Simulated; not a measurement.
Reaction (formal exchange of groups at a Ga–C bond): `B[CH2][GaH2]` + `C[SiH2]Cl` → `Cl[SiH2][CH2][GaH2]` + `BC`

Program: an electronic-structure code. Geometries: PBE0-D4/def2-TZVP. ΔE: electronic, gas phase. CCSD(T)/CBS is the MP2 limit (def2-TZVPP, def2-QZVPP) plus CCSD(T) − MP2 in def2-TZVPP, frozen cores. This one scheme is used for every species. DFT in def2-TZVPP. B3LYP here is the variant with VWN-RPA as its local correlation; programs differ in this. For Ga outer-core shells are correlated without core-valence functions, which leaves a few kJ/mol of doubt a bond. Scalar relativity is left out up to krypton. One conformer a species, not always the lowest. Close contacts that the SMILES don't draw, and that count in the energies: Ga···Cl 2.78 Å in `Cl[SiH2][CH2][GaH2]`.

`B[CH2][GaH2]`:

Cartesian coordinates in Å:
```
B -1.162 0.469 -0.588
C -0.096 0.681 0.464
Ga 1.080 -0.925 0.181
H -0.981 0.818 -1.722
H -2.169 -0.133 -0.331
H 0.617 1.489 0.270
H -0.393 0.617 1.511
H 2.073 -0.943 -1.031
H 1.032 -2.075 1.246
```

`C[SiH2]Cl`:

```xyz
8

C    -0.628    0.631    0.478
Si    0.422   -0.557   -0.489
Cl    2.306   -0.652    0.344
H    -1.629    0.688    0.040
H    -0.191    1.631    0.468
H    -0.725    0.306    1.516
H     0.585   -0.118   -1.896
H    -0.141   -1.929   -0.461
```

`Cl[SiH2][CH2][GaH2]`:

Cartesian coordinates in Å:
```
Cl 1.572 1.431 0.355
Si -0.196 0.639 1.213
C -0.821 -0.535 -0.052
Ga 0.657 -0.503 -1.412
H 0.250 0.018 2.482
H -1.041 1.825 1.488
H -1.757 -0.191 -0.494
H -0.955 -1.535 0.363
H 1.820 -1.542 -1.258
H 0.471 0.392 -2.684
```

`BC`:

Z-matrix (Å, degrees):
```
C
B 1 1.548
H 1 1.091 2 115.2
H 1 1.105 2 103.3 3 -114.8
H 1 1.091 2 115.2 3 130.4
H 2 1.199 1 120.9 3 -157.0
H 2 1.199 1 120.9 3 26.7
```

Is it downhill or uphill in electronic energy at CCSD(T)/CBS, and by how much? (An estimate is asked.)

The program gave: Uphill: ΔE = +0.11 eV.

What do these levels give: B3LYP-D4, ωB97X-V, B2PLYP, B3LYP, HF/CBS(def2), CCSD/CBS(def2)? (Best estimate.)

The calculation gave: B3LYP-D4 0.14, ωB97X-V 0.10, B2PLYP 0.17, B3LYP 0.21, HF/CBS(def2) 0.20, CCSD/CBS(def2) 0.12 eV.

Largest T1 diagnostic among the species: 0.012.

The D4 term adds −0.07 eV with B3LYP and −0.04 eV with PBE0; it sums over pairs of atoms, weighted by their polarisabilities, and B3LYP, whose exchange is more repulsive, gets the larger term. In def2-TZVPP, CCSD(T) changes the Hartree–Fock value by −0.07 eV (the triples alone add −0.01 eV) and MP2 changes it by −0.08 eV.

Wall times of runs on species here (7 to 10 atoms): PBE0-D4/def2-TZVPP single point (4 runs), 1.3 to 4 s each on 2 to 4 threads; B3LYP-D4/def2-TZVPP single point (4 runs), 2.4 to 6 s each on 2 to 4 threads; wB97X-V/def2-TZVPP single point (4 runs), 3.7 to 9 s each on 2 to 4 threads; PBE0-D4/def2-TZVP relaxation (4 runs), 12 to 28 s each on 2 to 4 threads; CCSD(T)/def2-TZVPP single point (4 runs), 7 s to 2.4 min each on 2 to 4 threads; PBE0-D4/def2-TZVP vibrational analysis (3 runs), 38 to 85 s each on 2 threads. The processor was Arm Neoverse V2 (where recorded). Some hosts were shared, so the times are rough. The program was a development build.
